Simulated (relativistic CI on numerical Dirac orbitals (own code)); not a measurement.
Radial Dirac CI calculation of Pa2+.

Command:

```sh
python run_levels.py task.json out
```

Input:

```
atom Pa  Z=91  charge=2  electrons=89
nucleus A=231  rms_radius_fm=5.6995
hamiltonian dirac-coulomb  breit=on  qed=on  c_scale=1
orbitals kli  potential=per-configuration
slater_scale 1
correlation none
mixing on
grid step=0.0125 r_max=107.9
scf mixing=0.05 start=green max_iterations=150 tolerance=2e-08 node_fill=0.05
configurations
  [Rn] 5f2 6d
  [Rn] 5f 6d2
  [Rn] 5f3
  [Rn] 6d3
  [Rn] 5f 7s2
end
```

Output:

```
SCF 1: [Rn] 5f2 6d
 iter      energy (Ha)   residual   last orbital (Ha)
    1    -27232.735688   2.83e+00     -1.05009
    2    -27239.385229   2.58e+00     -0.98730
    3    -27272.245791   5.02e-01     -0.58114
    4    -27271.894622   6.11e-01     -0.57028
    5    -27273.048591   3.18e-01     -0.60997
    6    -27273.575084   8.17e-02     -0.66721
    7    -27273.550341   1.49e-01     -0.68593
    8    -27273.587028   2.18e-02     -0.63567
    9    -27273.596140   1.67e-02     -0.62736
   10    -27273.595571   1.08e-02     -0.62586
   11    -27273.594781   1.45e-03     -0.62338
   12    -27273.594474   3.81e-03     -0.62313
   13    -27273.595013   2.01e-04     -0.62373
   14    -27273.595024   1.42e-04     -0.62372
   15    -27273.595032   7.70e-05     -0.62376
   16    -27273.595040   3.61e-06     -0.62380
   17    -27273.595040   3.84e-06     -0.62380
   18    -27273.595039   5.54e-07     -0.62380
   19    -27273.595039   1.86e-07     -0.62380
   20    -27273.595039   1.76e-07     -0.62380
   21    -27273.595039   1.28e-07     -0.62380
   22    -27273.595039   1.16e-07     -0.62380
   23    -27273.595039   1.02e-07     -0.62380
   24    -27273.595039   1.46e-08     -0.62380
SCF 2: [Rn] 5f 6d2
 iter      energy (Ha)   residual   last orbital (Ha)
    1    -27234.760518   2.72e+00     -1.05009
    2    -27241.021941   2.48e+00     -0.99226
    3    -27272.510616   5.09e-01     -0.60600
    4    -27272.318296   4.94e-01     -0.59421
    5    -27272.208592   5.90e-01     -0.59220
    6    -27273.558933   1.06e-01     -0.74484
    7    -27273.556593   1.42e-01     -0.75899
    8    -27273.575484   9.27e-02     -0.72918
    9    -27273.583317   3.44e-03     -0.66086
   10    -27273.583373   3.85e-03     -0.66293
   11    -27273.583581   1.23e-03     -0.66590
   12    -27273.583631   1.04e-03     -0.66477
   13    -27273.583673   5.38e-04     -0.66393
   14    -27273.583675   5.16e-05     -0.66342
   15    -27273.583673   1.07e-05     -0.66338
   16    -27273.583675   1.85e-06     -0.66337
   17    -27273.583675   1.88e-06     -0.66337
   18    -27273.583675   2.17e-07     -0.66337
   19    -27273.583675   1.13e-07     -0.66337
   20    -27273.583675   1.19e-07     -0.66337
   21    -27273.583675   1.35e-07     -0.66337
   22    -27273.583675   6.87e-08     -0.66337
   23    -27273.583675   5.85e-08     -0.66337
   24    -27273.583675   5.72e-08     -0.66337
   25    -27273.583675   5.06e-08     -0.66337
   26    -27273.583675   5.37e-09     -0.66337
SCF 3: [Rn] 5f3
 iter      energy (Ha)   residual   last orbital (Ha)
    1    -27230.467431   2.92e+00     -2.15696
    2    -27237.529304   2.64e+00     -2.04569
    3    -27260.167243   1.57e+00     -1.67209
    4    -27272.220328   5.39e-01     -1.28712
    5    -27272.195345   5.35e-01     -1.28466
    6    -27272.882192   3.42e-01     -1.28622
    7    -27273.468225   1.31e-01     -1.36753
    8    -27273.469971   1.29e-01     -1.36686
      ... 27 steps not shown
SCF 5: [Rn] 5f 7s2
 iter      energy (Ha)   residual   last orbital (Ha)
    1    -27235.663045   2.68e+00     -0.87652
    2    -27241.719654   2.45e+00     -0.85128
    3    -27272.553774   5.00e-01     -0.65404
    4    -27272.531319   4.94e-01     -0.65229
    5    -27272.464822   4.93e-01     -0.65262
    6    -27273.513311   6.99e-02     -0.81108
    7    -27273.520272   1.88e-01     -0.84755
    8    -27273.537131   1.59e-01     -0.83143
    9    -27273.553900   2.94e-02     -0.70172
   10    -27273.552543   7.40e-03     -0.68321
   11    -27273.552785   9.11e-03     -0.69063
   12    -27273.552490   2.42e-03     -0.68410
   13    -27273.552571   1.80e-03     -0.67656
   14    -27273.552591   9.58e-04     -0.68007
   15    -27273.552459   1.55e-04     -0.67984
   16    -27273.552473   1.62e-05     -0.67987
   17    -27273.552473   1.06e-05     -0.67987
   18    -27273.552474   4.39e-07     -0.67987
   19    -27273.552474   4.13e-07     -0.67987
   20    -27273.552474   7.00e-08     -0.67987
   21    -27273.552474   2.96e-08     -0.67987
   22    -27273.552474   1.70e-08     -0.67987
orbital energies (Ha): 5d5/2 -3.8512  6s -2.2444  6p1/2 -1.6267  6p3/2 -1.3293  5f5/2 -0.6705  5f7/2 -0.6451  6d3/2 -0.6469  6d5/2 -0.6238
configuration averages (Ha): Dirac-Coulomb, Breit, QED
  5f2 6d                      -27273.595039   36.091141   25.346005
  5f 6d2                      -27273.583675   36.094473   25.346627
  5f3                         -27273.526155   36.088334   25.345481
  6d3                         -27273.481148   36.098340   25.347342
  5f 7s2                      -27273.552474   36.095731   25.348539
levels: no., configuration, term, J, E (cm-1), weight
   1 5f2 6d                 4K   11/2             0.0  0.72
   2 5f2 6d                 2H   9/2           2946.3  0.63
   3 5f2 6d                 4G   5/2           3249.1  0.76
   4 5f2 6d                 4K   13/2          3941.1  0.92
   5 5f 6d2                 4I*  9/2           4093.9  0.59
   6 5f2 6d                 2H   11/2          4264.2  0.46
   7 5f2 6d                 4I   9/2           4413.7  0.58
   8 5f2 6d                 4H   7/2           5024.8  0.72
   9 5f 6d2                 4H*  7/2           5401.9  0.68
  10 5f2 6d                 4G   7/2           5827.1  0.73
  11 5f2 6d                 4I   11/2          6803.2  0.92
  12 5f 6d2                 4I*  11/2          7706.6  0.72
  13 5f2 6d                 4H   9/2           7798.9  0.80
  14 5f2 6d                 4K   15/2          7805.2  1.00
lowest total energy -27212.258343 Ha
end: converged
```

Against the reference input this run has: SCF mixing 0.05. The reference run ends at -27212.258343 Ha with Breit and QED terms. The change (SCF mixing 0.05) leaves the energy and the levels as they were.

With so few configurations and no correlation, terms lie too far apart (by 10 to 50 % or more near neutrality), their order can be wrong, and levels of other configurations are missing. Terms and fine structure of an open d or f shell near neutrality can be off by tens of per cent either way. Levels that differ in their count of f electrons can be misplaced by tens of thousands of cm⁻¹.
